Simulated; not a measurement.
Input:
A basis named .json is the Basis Set Exchange file of that set.

Input:
```yaml
crystal:
  periodic: [false, false, false]
  atoms:
    - {symbol: C, position_ang: [0.58240357, -0.78592018, 0.41261046]}
    - {symbol: C, position_ang: [-0.80110020, -0.41460288, 0.65693758]}
    - {symbol: Cl, position_ang: [-1.63767238, 0.16900667, -0.90370451]}
    - {symbol: Cl, position_ang: [1.79932945, 0.40702807, 0.39008991]}
    - {symbol: H, position_ang: [0.86121799, -1.73769746, -0.01329177]}
    - {symbol: H, position_ang: [-0.90412970, 0.41499987, 1.34907487]}
    - {symbol: H, position_ang: [-1.39307878, -1.26675440, 0.97837705]}
basis:
  gaussian:
    orbitals: cc-pV_T+d_Z.json
hamiltonian:
  xc: pbe
magnetization: {spin_polarized: true, initial_magnetization: 1}
correlation: {method: rpa, electrons: outside_noble_gas}
```

Problem. Predict the final energy.

Solution. -997.61991 Eh (RPA@PBE/cc-pV(T+d)Z). The basis has 180 functions.
